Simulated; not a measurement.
Two members of one family (Co2(CO)6(alkyne)), computed with an electronic-structure code in the gas phase. The two geometries come from different levels. Binding counts from free atoms in the multiplicity of their measured ground term, without zero-point energy. Sets without diffuse functions give affinities that are too small. A dash marks a value that wasn't run or was left out as unsound. The structures are stationary points that may keep the symmetry of their start. Remarks come from the PBE and PBE0 runs and from stability tests at other levels; not every state was tested. A HOMO above zero means that the electron is unbound at that level and held by the basis, or that self-interaction error raises the level; the energy of removing that electron tells which. HOMO above LUMO (over both spins in singlets and doublets, within one spin in higher multiplets; at PBE or PBE0), or a gap under 0.15 eV within one spin, warns that the state may not be the lowest or that an electron is smeared out.

First: Co2(CO)6(mu-HCCCl) (singlet, charge 0, PBE-D4/def2-SVP geometry).

| atom | x (Å) | y (Å) | z (Å) |
| --- | --- | --- | --- |
| Co1 | -0.4425 | 1.0663 | -0.4470 |
| C2 | -1.0953 | 2.6491 | 0.0028 |
| O3 | -1.5189 | 3.6811 | 0.3074 |
| C4 | -1.7760 | 0.4377 | -1.4828 |
| O5 | -2.6433 | 0.0307 | -2.1275 |
| C6 | 0.8714 | 1.5665 | -1.5860 |
| O7 | 1.7235 | 1.8915 | -2.2951 |
| Co8 | 0.4955 | -1.0903 | 0.3147 |
| C9 | 0.9884 | -2.0987 | 1.6832 |
| O10 | 1.3112 | -2.7482 | 2.5843 |
| C11 | -0.6350 | -2.2078 | -0.5348 |
| O12 | -1.3752 | -2.9213 | -1.0613 |
| C13 | 2.0177 | -1.0963 | -0.6614 |
| O14 | 2.9975 | -1.0855 | -1.2734 |
| C15 | 0.5450 | 0.6601 | 1.1954 |
| H16 | 1.2625 | 1.1949 | 1.8267 |
| C17 | -0.7110 | 0.1256 | 1.2300 |
| Cl18 | -2.0156 | -0.0554 | 2.3247 |

```
              level  HOMO (eV)  LUMO (eV)  gap (eV)  vertical IE (eV)  vertical EA (eV)  vertical triplet (eV)  binding per atom (eV)
    PBE-D4/def2-SVP      -6.03      -3.63      2.40                 –                 –                      –                   5.95
   PBE-D4/def2-TZVP      -6.24      -3.84      2.41              8.52              1.65                   2.16                   5.78
r2SCAN-D4/def2-TZVP      -6.39      -3.79      2.60                 –                 –                   1.86                   5.45
   PBE0-D4/def2-SVP      -7.02      -2.55      4.48                 –                 –                      –                   5.36
  PBE0-D4/def2-TZVP      -7.17      -2.69      4.48              8.24              1.86                   1.31                   5.26
```

Remarks: restricted SCF unstable in HF, spin-contaminated (⟨S²⟩ up to 1.01) (+1 doublet), HOMO above zero (-1 doublet), spin-contaminated (⟨S²⟩ up to 0.84) (-1 doublet), gap within one spin near zero at PBE or PBE0 (triplet).

Second: Co2(CO)6(mu-MeCCtBu) (singlet, charge 0, r2SCAN-D4/def2-SVP geometry).

```xyz
33

Co   -0.887   -1.506    0.670
C    -2.625   -1.134    0.493
O    -3.742   -0.882    0.393
C    -0.698   -2.619    2.067
O    -0.529   -3.348    2.938
C    -0.670   -2.632   -0.656
O    -0.551   -3.389   -1.515
Co   -0.441    0.669    1.677
C    -1.854    1.682    1.226
O    -2.726    2.372    0.938
C     0.775    1.886    2.031
O     1.589    2.663    2.267
C    -0.766    0.067    3.326
O    -0.990   -0.325    4.383
C     0.828   -0.579    0.841
C     2.209   -1.011    1.159
C     0.076    0.024   -0.106
C     0.185    0.643   -1.477
C     0.780    2.055   -1.327
C    -1.185    0.730   -2.158
C     1.140   -0.214   -2.327
H     2.556   -1.751    0.419
H     2.903   -0.153    1.126
H     2.280   -1.469    2.157
H     0.944    2.499   -2.323
H     0.101    2.713   -0.764
H     1.748    2.028   -0.802
H    -1.609   -0.273   -2.318
H    -1.096    1.226   -3.137
H    -1.898    1.308   -1.548
H     2.141   -0.268   -1.869
H     1.250    0.229   -3.330
H     0.762   -1.239   -2.454
```

Question: Estimate how these quantities change from the first to the second (second minus first).

Answer: 
```tsv
level	Δ HOMO (eV)	Δ LUMO (eV)	Δ gap (eV)	Δ vertical IE (eV)	Δ vertical EA (eV)	Δ vertical triplet (eV)	Δ binding per atom (eV)
PBE-D4/def2-SVP	0.45	0.38	-0.07	–	–	–	-0.67
PBE-D4/def2-TZVP	0.48	0.41	-0.07	-0.56	-0.31	-0.08	-0.62
r2SCAN-D4/def2-TZVP	0.50	0.43	-0.07	–	–	-0.01	-0.49
PBE0-D4/def2-SVP	0.40	0.40	0.01	–	–	–	-0.41
PBE0-D4/def2-TZVP	0.42	0.43	0.01	-0.55	-0.35	0.05	-0.39
```

Remarks: restricted SCF unstable in HF, spin-contaminated (⟨S²⟩ up to 0.83) (+1 doublet), HOMO above zero (-1 doublet), spin-contaminated (⟨S²⟩ up to 0.84) (-1 doublet).

Wall time of the runs: PBE-D4/def2-SVP single point (2 runs, 18 to 33 atoms), 2.2 to 16 s each; PBE0-D4/def2-SVP single point (2 runs, 18 to 33 atoms), 2.1 to 20 s each; PBE-D4/def2-SVP relaxation (18 atoms), 13 s; PBE-D4/def2-TZVP single point (8 runs, 18 to 33 atoms), 2.6 to 24 s each; r2SCAN-D4/def2-TZVP single point (4 runs, 18 to 33 atoms), 3.3 to 27 s each; PBE0-D4/def2-TZVP single point (8 runs, 18 to 33 atoms), 3.1 to 46 s each; r2SCAN-D4/def2-SVP relaxation (33 atoms), 81 s. They ran on one NVIDIA H100 GPU, with 2 threads of AMD EPYC 7R13. Launch command of the longest: `dft run in.yaml --threads 2 --pin off --events-out ev --progress --plain --max-ram 32768MiB --backend cuda --devices 0, --max-vram 18GiB`. The times give a sense of scale, and aren't a controlled comparison. The hosts and some GPUs were shared with other jobs. The program was a development build.
